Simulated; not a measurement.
The mercury ion Hg19+, configuration [Kr] 4d10 4f13 5s2 (the NIST ground configuration).

All-electron calculation, scalar-relativistic Kohn-Sham, PBE, spin-polarised, spherical densities, finite nucleus; open shells are filled with parallel spins first (spin-orbit coupling, left out, can overturn this in heavy ions); Fermi nuclear charge, rms radius 5.4648 fm. Program: a radial shooting solver on a logarithmic mesh with Libxc functionals.

Energy parts (hartree):
| part | energy |
|---|---|
| total | -19482.4719 |
| kinetic | 21872.3863 |
| electron-nucleus | -47491.0528 |
| Hartree | 6489.4990 |
| exchange-correlation | -353.3045 |

Orbitals (lengths in bohr, moments of r in powers of bohr; <r^-3> diverges for s and p1/2):
| orbital | occ. | eigenvalue (hartree) | <1/r> | <r^2> | <r^-3> |
|---|---|---|---|---|---|
| 1s up | 1 | -3072.316 | 97.53 | 0.0003809 | - |
| 1s down | 1 | -3072.316 | 97.53 | 0.0003809 | - |
| 2s up | 1 | -558.4610 | 22.89 | 0.005795 | - |
| 2s down | 1 | -558.4600 | 22.89 | 0.005795 | - |
| 2p up | 3 | -484.0969 | 20.29 | 0.004896 | 26790 |
| 2p down | 3 | -484.0961 | 20.29 | 0.004896 | 26790 |
| 3s up | 1 | -145.1664 | 8.491 | 0.03729 | - |
| 3s down | 1 | -145.1349 | 8.492 | 0.03728 | - |
| 3p up | 3 | -123.6606 | 7.728 | 0.03841 | 6167 |
| 3p down | 3 | -123.6286 | 7.729 | 0.03840 | 6169 |
| 3d up | 5 | -101.0201 | 7.267 | 0.03179 | 761.1 |
| 3d down | 5 | -100.9956 | 7.268 | 0.03178 | 761.4 |
| 4s up | 1 | -44.49431 | 3.669 | 0.1774 | - |
| 4s down | 1 | -44.44286 | 3.668 | 0.1774 | - |
| 4p up | 3 | -37.37814 | 3.320 | 0.2012 | 1525 |
| 4p down | 3 | -37.32900 | 3.319 | 0.2013 | 1524 |
| 4d up | 5 | -28.93109 | 3.000 | 0.2228 | 167.7 |
| 4d down | 5 | -28.88305 | 2.999 | 0.2230 | 167.5 |
| 4f up | 7 | -19.54189 | 2.651 | 0.2403 | 34.83 |
| 4f down | 6 | -19.49128 | 2.649 | 0.2408 | 34.78 |
| 5s up | 1 | -18.82672 | 1.712 | 0.7246 | - |
| 5s down | 1 | -18.80385 | 1.710 | 0.7257 | - |
| 5p up | 0 | -16.44334 | 1.554 | 0.8516 | 406.7 |
| 5p down | 0 | -16.42411 | 1.552 | 0.8530 | 405.6 |
| 6s up | 0 | -10.59629 | 1.001 | 2.121 | - |
| 6s down | 0 | -10.58844 | 1.000 | 2.123 | - |

The highest occupied level is 5s down at -511.68 eV. The spin density at the nucleus is -0.89 e/bohr^3 (1s 0.04, 2s -1.08, 3s -11.38, 4s 5.70, 5s 5.83). The electron density at the nucleus is 2.502e+06 e/bohr^3 (large components only). For comparison, the ionisation energy in NIST's Atomic Spectra Database is 530 eV (theoretical). In exact Kohn-Sham theory the highest level is minus the ionisation energy, but local and semilocal functionals leave it too shallow, through self-interaction and a potential that decays too fast; potentials with the right tail come closer. Spin moment in Bohr magnetons: 1. Summed over all electrons, <r^2> = 9.033 bohr^2, which gives a Langevin (diamagnetic) susceptibility term of -7.15 x 10^-6 cm^3/mol.

The calculation behind this took 0.31 s of wall time on one thread (processor not recorded).
